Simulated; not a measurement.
Species: Rg40+. Configuration: [Xe] 4f14 5d(3/2: 3, 5/2: 0) (not the ground configuration). Calculated with a radial shooting solver on a logarithmic mesh with Libxc functionals: Dirac Kohn-Sham, relativistic LDA (MacDonald-Vosko exchange, VWN5 correlation), spin-unpolarised, spherical densities, finite nucleus; Fermi nuclear charge, rms radius 6.05 fm (estimated from 0.836 A^(1/3) + 0.57 fm).

Unscreened Slater integrals over Kohn-Sham orbitals (eV). Large and small components are both included. Empty in this configuration: 5d5/2.

\begin{tabular}{lr}
integral & value \\ \hline
F0(5d3/2,5d3/2) & 47.169 \\
F2(5d3/2,5d3/2) & 24.713 \\
F0(5d3/2,5p3/2) & 47.580 \\
F2(5d3/2,5p3/2) & 25.093 \\
G1(5d3/2,5p3/2) & 31.741 \\
G3(5d3/2,5p3/2) & 20.377 \\
F0(5d3/2,5p1/2) & 50.384 \\
G1(5d3/2,5p1/2) & 30.078 \\
F0(5d3/2,5s1/2) & 50.537 \\
G2(5d3/2,5s1/2) & 23.387 \\
F0(5d3/2,5d5/2) & 46.460 \\
F2(5d3/2,5d5/2) & 24.322 \\
G2(5d3/2,5d5/2) & 24.138 \\
G4(5d3/2,5d5/2) & 16.770 \\
F0(5p3/2,5p3/2) & 48.039 \\
F2(5p3/2,5p3/2) & 25.603 \\
F0(5p3/2,5p1/2) & 50.921 \\
G2(5p3/2,5p1/2) & 23.358 \\
F0(5p3/2,5s1/2) & 51.083 \\
G1(5p3/2,5s1/2) & 30.210 \\
F0(5p3/2,5d5/2) & 46.852 \\
F2(5p3/2,5d5/2) & 24.668 \\
G1(5p3/2,5d5/2) & 31.303 \\
G3(5p3/2,5d5/2) & 20.026 \\
F0(5p1/2,5p1/2) & 54.829 \\
F0(5p1/2,5s1/2) & 55.029 \\
G1(5p1/2,5s1/2) & 37.600 \\
F0(5p1/2,5d5/2) & 49.449 \\
G3(5p1/2,5d5/2) & 17.711 \\
F0(5s1/2,5s1/2) & 55.245 \\
F0(5s1/2,5d5/2) & 49.593 \\
G2(5s1/2,5d5/2) & 21.503 \\
F0(5d5/2,5d5/2) & 45.798 \\
F2(5d5/2,5d5/2) & 24.033 \\
F4(5d5/2,5d5/2) & 16.687 \\
\end{tabular}

Timing: the run behind this took 0.12 s (wall time) on one thread (processor not recorded).
